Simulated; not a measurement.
Species: Al V. Configuration: [He] 2s2 2p5.

Calculated with a radial shooting solver on a logarithmic mesh with Libxc functionals: non-relativistic Kohn-Sham, r2SCAN, spin-polarised, spherical densities, point nucleus; open shells are filled with parallel spins first; meta-GGA in the generalised Kohn-Sham scheme.

Energy parts (hartree):
part                      energy
total                 -235.92443
kinetic                235.62871
electron-nucleus      -540.51074
Hartree                 85.62282
exchange-correlation   -16.66522

Orbitals (lengths in bohr, moments of r in powers of bohr):
orbital  occ.  eigenvalue (hartree)    <r^2>      <r^4>
1s up       1             -58.73080  0.01955  0.0009922
1s down     1             -58.65899  0.01949  0.0009854
2s up       1              -6.64567   0.4301     0.3332
2s down     1              -6.51112   0.4365     0.3442
2p up       3              -5.22155   0.3946     0.3302
2p down     2              -5.06520   0.4048     0.3494

The highest occupied level is 2p down at -137.83 eV. Virial ratio -V/T = 2.00126. Summed over all electrons, <r^2> = 2.899 bohr^2, which gives a Langevin (diamagnetic) susceptibility term of -2.3 x 10^-6 cm^3/mol. The density falls to 0.001 e/bohr^3 at r = 1.83 bohr. The electron density at the nucleus is 1406 e/bohr^3. For comparison, the ionisation energy in NIST's Atomic Spectra Database is 153.83 eV (semi-empirical). In exact Kohn-Sham theory the highest level is minus the ionisation energy, but local and semilocal functionals leave it too shallow, through self-interaction and a potential that decays too fast; potentials with the right tail come closer.

The run behind this took 0.07 s of wall time on one thread (processor not recorded).
